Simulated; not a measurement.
Saddle point of C$_{2}$H$_{8}$NZn, doublet (C₂H₆Zn ([CH3][Zn][CH3]) + NH₂ → C₂H₈NZn ([CH2][Zn]([CH3])[NH3]); bonds formed: H1–N5, Zn3–N5; bonds broken: H1–C2), PBE0-D4/def2-TZVP structure:

H1  (0.879, 0.646, -1.039)
C2  (0.524, -0.577, -1.053)
Zn3  (-0.562, -0.660, 0.546)
C4  (-1.645, -0.714, 2.153)
N5  (1.417, 1.834, -1.309)
H6  (1.452, -1.153, -1.051)
H7  (0.011, -0.721, -2.006)
H8  (-1.556, -1.681, 2.656)
H9  (-2.701, -0.553, 1.919)
H10  (-1.335, 0.062, 2.857)
H11  (2.401, 1.568, -1.393)
H12  (1.116, 1.950, -2.279)
(Å)

Energies are electronic, without zero-point energy. Barriers and step energies count from the start structure reached by relaxing down the imaginary mode; all methods use the PBE0-D4 structures, on which another method's saddle can fall below an end. Program: an electronic-structure code. Basis: def2-TZVPP, with def2-QZVPP for the basis limit. Cores are frozen in the correlated methods; orbitals are unrestricted. The 3s and 3p shells of Cu and Zn are frozen; filled d shells are correlated. B3LYP uses VWN-RPA correlation. Extrapolation: Hartree–Fock as exp(−7.88 √X), correlation as X^−2.97.

| method | barrier (kJ/mol) | step energy (kJ/mol) |
| --- | --- | --- |
| SPW92 | -27.4 | -89.9 |
| PBE-D4 | 5.3 | -65.9 |
| BLYP-D4 | 14.0 | -58.9 |
| r2SCAN-D4 | 21.1 | -72.7 |
| B97M-V | ? | -62.6 |
| PBE0-D4 | 26.7 | -69.0 |
| B3LYP-D4 | 29.0 | -63.8 |
| r2SCAN0-D4 | 37.0 | -73.0 |
| BHLYP-D4 | ? | -65.8 |
| CAM-B3LYP-D4 | 36.7 | -70.0 |
| wB97X-V | 40.4 | -69.2 |
| wB97M-V | 42.7 | -70.7 |
| B2PLYP | 37.8 | -63.5 |
| PBE-QIDH | 42.2 | -71.9 |
| RPA on PBE | 40.9 | -62.0 |
| HF | 112.5 | -49.2 |
| MP2 | ? | -74.2 |
| CCSD | 54.9 | -67.3 |
| CCSD(T) | 45.1 | -68.6 |

Problem. Fill in the withheld barriers. (To be estimated.)

Solution. By the calculation: MP2 46.3; BHLYP-D4 54.4; B97M-V 34.1 kJ/mol. Each is the energy of the saddle less that of the start structure, by the same method.

For comparison, the barrier by CCSD(T) at an estimated basis limit (MP2 extrapolated from triple and quadruple zeta, plus CCSD(T) − MP2 in triple zeta) is 42.7 kJ/mol.

T1 diagnostic: at most 0.017. ⟨S²⟩ of the unrestricted Hartree–Fock references: 0.76 to 0.79 (a pure state has 0.75).

Labels in which every atom is bracketed show which atoms are joined, not bond orders.

For scale, one of the runs: CCSD(T)/def2-TZVPP, 269 basis functions, launched by `dft run in.yaml --threads 4 --pin off --events-out ev --progress --plain --max-ram 66560MiB --backend cuda --devices 0, --max-vram 37GiB`. Time: 21 s of wall clock on 4 CPU threads of an AMD EPYC 7R13 and a share of one NVIDIA H100; the host was shared. Peak host memory: 0.88 GiB.
